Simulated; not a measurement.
`CB(O)Br` → `C[B]Br`• + `[OH]`•  (homolysis of the B–O bond)

Calculated with an electronic-structure code (gas phase, PBE0-D4/def2-TZVP geometries, no zero-point term in ΔE). CBS: MP2 limit from def2 TZ/QZ plus the TZ coupled-cluster correction, frozen cores. This one scheme is used for every species. DFT in def2-TZVPP. Open shells (•) are unrestricted, without spin–orbit coupling. For Br outer-core shells are correlated without core-valence functions, which leaves a few kJ/mol of doubt a bond. Scalar relativity is left out up to krypton. Each species was taken in one conformer, which may not be the lowest.

| species | r2SCAN0 energy (Eh) |
| --- | --- |
| `CB(O)Br` | -2714.79962 |
| `C[B]Br`• | -2638.84398 |
| `[OH]`• | -75.72264 |

Task: Work out ΔE.

Result: ΔE = (-2638.84398) + (-75.72264) − (-2714.79962) = 0.23300 Eh = +146.2 kcal/mol. CCSD(T)/CBS gives +154.9 kcal/mol.

Largest T1 diagnostic among the species: 0.012.

From BLYP to BHLYP (50 % exact exchange), in def2-TZVPP and without D4, ΔE moves by −2.1 kcal/mol: exact exchange takes away binding that semilocal exchange gives to molecules. The D4 term adds +1.6 kcal/mol with B3LYP and +0.9 kcal/mol with PBE0; it sums over pairs of atoms, weighted by their polarisabilities, and B3LYP, whose exchange is more repulsive, gets the larger term. In def2-TZVPP, CCSD(T) changes the Hartree–Fock value by +34.4 kcal/mol (the triples alone add +2.7 kcal/mol) and MP2 changes it by +42.1 kcal/mol; breaking electron pairs costs correlation energy, which Hartree–Fock lacks.

B3LYP here is the variant with VWN-RPA as its local correlation; programs differ in this.

Wall times of runs on species here (2 to 8 atoms): PBE0-D4/def2-TZVPP single point (3 runs), 0.41 to 2.9 s each; PBE0-D4/def2-TZVP relaxation (3 runs), 1.4 to 61 s each; CCSD(T)/def2-TZVPP single point (3 runs), 1.1 s to 2 min each; PBE0-D4/def2-TZVP vibrational analysis (3 runs), 2.7 to 96 s each. They ran on 2 threads of AMD EPYC 7R13 (where recorded). Some hosts were shared with other jobs. The program was a development build.
